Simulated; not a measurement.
Reactions of `CC=[C]([AlH2])Br`.

Program: an electronic-structure code. Geometries: PBE0-D4/def2-TZVP. ΔE: electronic, gas phase. CBS: MP2 limit from def2 TZ/QZ plus the TZ coupled-cluster correction, frozen cores. This one scheme is used for every species, atoms too. Double bonds are as drawn, so ΔE can hold a change between cis and trans. DFT in def2-TZVPP. No spin–orbit coupling; open shells (•) take unrestricted orbitals. Spin–orbit coupling would lower the free atoms: a little for Al, C; clearly for Br. For Br outer-core shells are correlated without core-valence functions, so the limit isn't a true one: a few kJ/mol of doubt a bond, and 10 to 20 or more in all where bonds break to atoms. Scalar relativity is left out up to krypton. One conformer a species, not always the lowest.

```tsv
reaction	PBE-D4 (kJ/mol)	CCSD(T)/CBS(def2) (kJ/mol)
`C/C=[C](\[AlH2])Br` → Al• + Br• + 3 C• + 6 H•	3981	3908
`C/C=[C](\[AlH2])Br` + CH₄ → `C/C=C(\C)Br` + `[AlH3]`	56	56
`C/C=[C](\[AlH2])Br` + H₂O → `C/C=C(\O)Br` + `[AlH3]`	72	90
`C/C=[C](\[AlH2])Br` + NH₃ → `C/C=[C](\N)[AlH2]` + HBr	-1	10
`C/C=[C](\[AlH2])Br` + H₂ → `C/C=[CH]/[AlH2]` + HBr	-56	-63
```

Largest T1 diagnostic: 0.018, for Al•.

Wall times of runs on species here (2 to 13 atoms): PBE0-D4/def2-TZVPP single point (11 runs), 0.05 to 4.5 s each; PBE0-D4/def2-TZVP vibrational analysis (8 runs), 0.15 s to 3.2 min each. They ran on 2 to 4 threads of various AMD EPYC and Arm Neoverse processors (where recorded). Some hosts were shared, and the program was a development build.
